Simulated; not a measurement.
Charge is removed step by step from the 6s down level of Bk, starting from [Xe] 4f14 5d10 5f9 6s(up 1, down 1) 6p6 7s2. Method: scalar-relativistic Kohn-Sham, r2SCAN, spin-polarised, spherical densities, finite nucleus; open shells are filled with parallel spins first (spin-orbit coupling, left out, can overturn this in heavy ions); meta-GGA in the generalised Kohn-Sham scheme; Fermi nuclear charge, rms radius 5.82 fm (estimated from 0.836 A^(1/3) + 0.57 fm); computed with a radial shooting solver on a logarithmic mesh with Libxc functionals.

removed (e),E - E(0) (eV),eigenvalue (eV),E minus straight line (eV)
0,0.000,-53.746,0.000
0.25,13.710,-56.124,-0.939
0.5,28.029,-58.617,-1.268
0.75,42.984,-61.203,-0.962
1,58.595,-63.869,0.000

Removing the whole electron costs 58.595 eV by Delta-SCF, against 53.746 eV from minus the eigenvalue at the starting occupation. Slater's transition state (half an electron removed) gives 58.617 eV. Integrating minus the eigenvalue over the occupation (Janak's theorem) gives 58.680 eV. In this scalar-relativistic scheme the density is built from large components alone, so the theorem holds only approximately. The mean slope of the eigenvalue, de/dn, is 10.1 eV per electron.

Timing: 5 timed runs behind this took 0.5 to 0.82 s of wall time each (median 0.7 s), on one thread (processor not recorded).
